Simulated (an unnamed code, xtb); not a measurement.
**C4H5Li: which of two structures lies lower**

Structure X is a singlet given by its coordinates and structure Y is a singlet given by its coordinates. Both are isolated molecules in the gas phase, relaxed with PBE0-D3(BJ)/pcseg-1.

X (Å):

```xyz
10

C    -1.8172   -1.2064   -2.0569
C    -0.7008   -1.0637   -1.2843
C    -0.0088   -0.9799   -0.2238
C     1.4000   -0.7951    0.1925
Li   -2.0093   -1.2488    0.1620
H    -2.0037   -2.1590   -2.5587
H    -2.2473   -0.3283   -2.5448
H     1.5055    0.1077    0.8076
H     2.0943   -0.7098   -0.6551
H     1.7321   -1.6330    0.8186
```

Close contacts (Å): C1–C2 1.37, C1–Li5 2.23, C2–C3 1.27, C2–Li5 1.96, C3–C4 1.48, C3–Li5 2.06, C1–H6 1.09, C1–H7 1.09, C4–H8 1.10, C4–H9 1.10, C4–H10 1.10.

Y (Å):

```xyz
10

C    -1.2048   -0.8887   -1.0517
C    -1.9006   -0.3902   -2.0069
C    -0.2265   -1.5926   -0.4381
C     1.0180   -0.9571    0.1262
Li   -0.4756   -1.5323   -2.7761
H    -2.7734    0.2529   -1.9314
H    -0.4876   -2.5811   -0.0454
H     1.8929   -1.6118    0.0139
H     1.2394   -0.0060   -0.3740
H     0.9199   -0.7409    1.2010
```

Close contacts (Å): C1–C2 1.28, C1–C3 1.35, C1–Li5 1.98, C2–Li5 1.98, C3–C4 1.51, C3–Li5 2.35, C2–H6 1.09, C3–H7 1.10, C4–H8 1.10, C4–H9 1.10, C4–H10 1.10.

Task: Estimate which is lower in electronic energy at CCSD(T)/def2-SVP + ΔMP2/def2-TZVPP, and by roughly how much.

Result: The CCSD(T)/def2-SVP + ΔMP2/def2-TZVPP calculation puts structure X lower, by 1.27 kcal/mol.

How the difference moves with the method:

```tsv
level	geometry	E(Y) − E(X) (kcal/mol)	departure from the last row (kcal/mol)	job, with rough time for the two
PBE0-D3(BJ)/pcseg-1	PBE0-D3(BJ)/pcseg-1	+1.82	+0.55	optimisation, 56 s
HF/def2-SVP	PBE0-D3(BJ)/pcseg-1	+1.62	+0.34	part of the CCSD(T) run
MP2/def2-SVP	PBE0-D3(BJ)/pcseg-1	+1.94	+0.67	part of the CCSD(T) run
CCSD(T)/def2-SVP	PBE0-D3(BJ)/pcseg-1	+1.17	−0.11	single point
CCSD(T)/def2-SVP + ΔMP2/def2-TZVPP	PBE0-D3(BJ)/pcseg-1	+1.27		single point, 21 s
```

The levels shown agree on the order. The largest departure from CCSD(T)/def2-SVP + ΔMP2/def2-TZVPP is that of MP2/def2-SVP, 0.67 kcal/mol. Levels run at GFN2-xTB geometries aren't shown. The last row adds to CCSD(T) the change of the MP2 difference between the two basis sets, here +0.11 kcal/mol.

With harmonic frequencies from PBE0-D3(BJ)/pcseg-1 (ideal gas, rigid rotor, one conformer each, 298.15 K, 1 atm): the zero-point term adds +0.05 kcal/mol; ΔH is +1.17 and ΔG +1.74 kcal/mol.

The correlated steps freeze 4 core orbitals; the last core shell of Li is correlated, in a basis made for valence electrons. Mirror images aren't counted in ΔG. Run with the unnamed code; the last row on 2 threads of Arm Neoverse V1 on a shared host.

Timing: 14 timed runs behind this (inputs of 10 atoms), on 2 threads of Arm Neoverse V1. The machines were shared, so the times are rough. The unnamed code was a development build.
